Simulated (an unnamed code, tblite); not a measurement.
Cost and result up the ladder for ZnMeEt (C3H8Zn) (12 atoms). The state is a singlet with charge 0. Geometry: r2SCAN-D4/def2-SVP.

```tsv
atom	x (Å)	y (Å)	z (Å)
Zn1	0.132	-0.820	0.137
C2	0.615	-2.541	-0.611
H3	1.630	-2.528	-1.042
H4	-0.078	-2.845	-1.415
H5	0.595	-3.336	0.154
C6	-0.353	0.906	0.896
C7	-0.382	2.069	-0.103
H8	0.350	1.135	1.720
H9	-1.342	0.806	1.385
H10	-0.662	3.025	0.375
H11	0.600	2.230	-0.580
H12	-1.106	1.899	-0.917
```

The unnamed code on 4 threads of Arm Neoverse V1 on a shared host; xTB runs through tblite. Times are rough, summed over both states, and most runs start from the orbitals of an earlier one. PBE0-D4/def2-TZVP serves as the yardstick here, not as an exact answer. The other state is a doublet.

The xTB rows come from tblite.

Raw xTB energies of ions are shifted by several eV.

| level | functions | wall time | vertical IE (eV) | difference from PBE0-D4/def2-TZVP (eV) |
| --- | --- | --- | --- | --- |
| GFN2-xTB | 24 | - | 12.41 | 3.64 |
| GFN1-xTB | 32 | - | 12.93 | 4.15 |
| PBE-D4/def2-TZVP | 189 | 4.8 s | 8.63 | -0.14 |
| PBE0-D4/def2-TZVP | 189 | 8 s | 8.78 | 0.00 |
| r2SCAN-D4/def2-TZVP (with forces) | 189 | 10 s | 8.64 | -0.13 |
